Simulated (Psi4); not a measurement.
Intended: C3H9S (SMILES C[S+](C)C), charge +1, singlet, geometry from GFN2-xTB, HF/3-21G run with Psi4.

The Psi4 input:
```
memory 2 GB

molecule mol {
1 1
C    -0.32699695    1.59266303   -0.02416814
S    -0.12707996   -0.11706004    0.53302143
C     1.56698729   -0.43396355   -0.01769474
C    -1.04842027   -0.98223421   -0.76165445
H    -0,05112509    1.69483052   -1.06929569
H     0.30089571    2.22944413    0.59322410
H    -1.36509273    1.88020121    0.11932921
H     1.69089796   -0.16919250   -1.06334168
H     1.78324231   -1.48862275    0.13008982
H     2.24278175    0.15156102    0.59986122
H    -0.71466601   -0.67347343   -1.74761082
H    -0.89831297   -2.05076003   -0.63268579
H    -2.10476197   -0.75981919   -0.63680928
}

set {
  basis 3-21g
  reference rhf
}

energy('scf')
print_variables()
```

The log (banner, timings and long lists left out):

```
Traceback (most recent call last):
  File "psi4", line 375, in <module>
  File "<string>", line 15, in <module>
  File "site-packages/psi4/driver/molutil.py", line 285, in geometry
  File "site-packages/qcelemental/molparse/from_string.py", line 263, in from_string
  File "site-packages/qcelemental/molparse/from_string.py", line 237, in from_string
  File "site-packages/qcelemental/molparse/from_string.py", line 218, in parse_as_psi4_ish

qcelemental.exceptions.MoleculeFormatError: Unprocessable Molecule remnants under [psi4, xyz, xyz+, psi4+]:
H    -0,05112509    1.69483052   -1.06929569

Printing out the relevant lines from the Psithon --> Python processed input file:
    from psi4.driver.wrapper_database import database, db, DB_RGT, DB_RXN
    from psi4.driver.wrapper_autofrag import auto_fragments
    psi4_io = core.IOManager.shared_object()
    core.set_memory_bytes(2000000000)

--> mol = geometry("""
    1 1
    C    -0.32699695    1.59266303   -0.02416814
    S    -0.12707996   -0.11706004    0.53302143
    C     1.56698729   -0.43396355   -0.01769474
    C    -1.04842027   -0.98223421   -0.76165445

!------------------------------------------------------------------!
!                                                                  !
!  Unprocessable Molecule remnants under [psi4, xyz, xyz+, psi4+]: !
! H    -0,05112509    1.69483052   -1.06929569                     !
!                                                                  !
!------------------------------------------------------------------!
```

Task: Diagnose this run.

Result: A coordinate of atom 5 has a decimal comma. The program stops before any SCF cycle: `qcelemental.exceptions.MoleculeFormatError: Unprocessable Molecule remnants under [psi4, xyz, xyz+, psi4+]:`. Mend: use a decimal point.
```diff
 1 1
-C    -0.32699695    1.59266303   -0.02416814
-S    -0.12707996   -0.11706004    0.53302143
-C     1.56698729   -0.43396355   -0.01769474
-C    -1.04842027   -0.98223421   -0.76165445
-H    -0,05112509    1.69483052   -1.06929569
-H     0.30089571    2.22944413    0.59322410
-H    -1.36509273    1.88020121    0.11932921
-H     1.69089796   -0.16919250   -1.06334168
-H     1.78324231   -1.48862275    0.13008982
-H     2.24278175    0.15156102    0.59986122
-H    -0.71466601   -0.67347343   -1.74761082
-H    -0.89831297   -2.05076003   -0.63268579
-H    -2.10476197   -0.75981919   -0.63680928
+C    -0.326997    1.592663   -0.024168
+S    -0.127080   -0.117060    0.533021
+C     1.566987   -0.433964   -0.017695
+C    -1.048420   -0.982234   -0.761654
+H    -0.051125    1.694831   -1.069296
+H     0.300896    2.229444    0.593224
+H    -1.365093    1.880201    0.119329
+H     1.690898   -0.169192   -1.063342
+H     1.783242   -1.488623    0.130090
+H     2.242782    0.151561    0.599861
+H    -0.714666   -0.673473   -1.747611
+H    -0.898313   -2.050760   -0.632686
+H    -2.104762   -0.759819   -0.636809
 }
```
The mended run converges to -513.48133 Eh.
